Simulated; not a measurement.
The same ligand exchange along the group O, S, Se.

Isolated molecules relaxed with PBE0-D4/def2-TZVP; ΔE leaves out vibrations. CBS: MP2 limit from def2 TZ/QZ plus the TZ coupled-cluster correction, frozen cores. This one scheme is used for every species. For Se outer-core shells are correlated without core-valence functions, which leaves a few kJ/mol of doubt a bond. Scalar relativity is left out up to krypton. Each species was taken in one conformer, which may not be the lowest.

```json
{"reaction": "`CO[SiH](F)Cl` + `N[SiH3]` → `F[SiH](Cl)N[SiH3]` + CH₃OH", "HF/CBS(def2) (kJ/mol)": "45", "CCSD(T)/CBS(def2) (kJ/mol)": "36"}
{"reaction": "`CS[SiH](F)Cl` + `N[SiH3]` → `F[SiH](Cl)N[SiH3]` + CH₃SH", "HF/CBS(def2) (kJ/mol)": "-34", "CCSD(T)/CBS(def2) (kJ/mol)": "-19"}
{"reaction": "`C[Se][SiH](F)Cl` + `N[SiH3]` → `F[SiH](Cl)N[SiH3]` + `C[SeH]`", "HF/CBS(def2) (kJ/mol)": "-37", "CCSD(T)/CBS(def2) (kJ/mol)": "-20"}
```

Largest T1 diagnostic: 0.011, for `CO[SiH](F)Cl`.

Wall times of runs on species here: PBE0-D4/def2-TZVP vibrational analysis (8 runs), 7.5 s to 5.1 min each. They ran on 2 to 4 threads of various Arm Neoverse and Intel Xeon processors (where recorded). Some shared hosts; development build.
